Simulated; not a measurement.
Reactions of C$_{2}$HF$_{3}$Si, SMILES `C#C[Si](F)(F)F`.

Isolated molecules relaxed with PBE0-D4/def2-TZVP; ΔE leaves out vibrations. CBS: MP2 limit from def2 TZ/QZ plus the TZ coupled-cluster correction, frozen cores. This one scheme is used for every species. For Ge outer-core shells are correlated without core-valence functions, which leaves a few kJ/mol of doubt a bond. Scalar relativity is left out up to krypton. Each species was taken in one conformer, which may not be the lowest.

Question: Order these by ΔE at CCSD(T)/CBS, lowest first. (An estimate is asked.)
A. `C#C[Si](F)(F)F` + NH₃ → `N[Si](F)(F)F` + `C#C`
B. `C#C[Si](F)(F)F` + HCl → `C#C[Si](F)(F)Cl` + H–F
C. `C#C[Si](F)(F)F` + `FC(F)(F)B(Cl)Cl` → `F[Si](F)(F)B(Cl)Cl` + `C#CC(F)(F)F`
D. `C#C[Si](F)(F)F` + `[OH][GeH2][GeH3]` → `C#C[SiH](F)F` + `[OH][GeH2][GeH2][F]`
E. `C#C[Si](F)(F)F` + `O[Si](Cl)(Cl)Cl` → `F[Si](F)(F)O[Si](Cl)(Cl)Cl` + `C#C`
F. `C#C[Si](F)(F)F` + `N=C=O` → `O=C=N[Si](F)(F)F` + `C#C`
G. `C#C[Si](F)(F)F` → `C#CF` + `F[Si]F`
H. `C#C[Si](F)(F)F` + `COB(F)F` → `FB(F)[Si](F)(F)F` + `C#COC`

Answer: E (-86.4 kJ/mol), F (-59.1 kJ/mol), A (-34.2 kJ/mol), B (+53.5 kJ/mol), C (+83.2 kJ/mol), D (+111.4 kJ/mol), H (+291.5 kJ/mol), G (+485.8 kJ/mol).

Largest T1 diagnostic: 0.018, for `N=C=O`.

Wall times of runs on species here: PBE0-D4/def2-TZVP vibrational analysis (20 runs), 1.2 s to 3.4 min each. They ran on 2 to 4 threads of various AMD EPYC, Arm Neoverse and Intel Xeon processors (where recorded), plus one NVIDIA H100 GPU for one of the runs. Some shared hosts and GPUs; development build.
